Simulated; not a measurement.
Values are calculated unless marked as measured or tabulated.
All-electron atom: the dysprosium ion Dy7+ in [Kr] 4d10 4f9 5s2 5p2 (the NIST ground configuration).

Code: a radial shooting solver on a logarithmic mesh with Libxc functionals. Model: scalar-relativistic Kohn-Sham, exchange-only LDA, spin-polarised, spherical densities, point nucleus; open shells are filled with parallel spins first (spin-orbit coupling, left out, can overturn this in heavy ions).

Energy parts (eV):
part                  energy
total             -330062.70
kinetic            356207.12
electron-nucleus  -802336.55
Hartree            122752.03
exchange            -6685.29

Orbitals (lengths in bohr, moments of r in powers of bohr; r(90%) holds 90 % of the orbital's charge):
| orbital | occ. | eigenvalue (eV) | <r^4> | r(90%) | <r> |
|---|---|---|---|---|---|
| 1s up | 1 | -53713.93 | 9.934e-07 | 0.0383 | 0.02113 |
| 1s down | 1 | -53713.73 | 9.934e-07 | 0.0383 | 0.02113 |
| 2s up | 1 | -9028.795 | 0.0001562 | 0.139 | 0.08982 |
| 2s down | 1 | -9028.590 | 0.0001562 | 0.139 | 0.08982 |
| 2p up | 3 | -8025.691 | 0.0001176 | 0.129 | 0.07947 |
| 2p down | 3 | -8025.465 | 0.0001175 | 0.129 | 0.07947 |
| 3s up | 1 | -2087.181 | 0.005986 | 0.344 | 0.2348 |
| 3s down | 1 | -2084.692 | 0.005970 | 0.344 | 0.2347 |
| 3p up | 3 | -1779.251 | 0.006292 | 0.350 | 0.2336 |
| 3p down | 3 | -1776.763 | 0.006271 | 0.349 | 0.2335 |
| 3d up | 5 | -1382.289 | 0.004974 | 0.330 | 0.2123 |
| 3d down | 5 | -1380.323 | 0.004949 | 0.330 | 0.2120 |
| 4s up | 1 | -493.6822 | 0.1462 | 0.761 | 0.5299 |
| 4s down | 1 | -488.3482 | 0.1460 | 0.761 | 0.5298 |
| 4p up | 3 | -392.1654 | 0.1920 | 0.817 | 0.5613 |
| 4p down | 3 | -386.8469 | 0.1917 | 0.816 | 0.5611 |
| 4d up | 5 | -253.8236 | 0.2961 | 0.913 | 0.6075 |
| 4d down | 5 | -248.4688 | 0.2950 | 0.912 | 0.6070 |
| 5s up | 1 | -142.2628 | 3.760 | 1.71 | 1.210 |
| 5s down | 1 | -136.6566 | 3.867 | 1.73 | 1.216 |
| 5p up | 2 | -114.7066 | 5.888 | 1.92 | 1.348 |
| 5p down | 0 | -109.3921 | 6.191 | 1.95 | 1.362 |
| 4f up | 7 | -102.2094 | 1.055 | 1.25 | 0.7523 |
| 4f down | 2 | -96.6415 | 1.085 | 1.25 | 0.7536 |

The highest occupied level is 4f down at -96.642 eV. The configuration is held as typed, so some empty levels lie below it. Spin moment in Bohr magnetons: 7. The density falls to 0.001 e/bohr^3 at r = 2.67 bohr.

Run time: the run behind this took 0.26 s of wall time on one thread (processor not recorded).
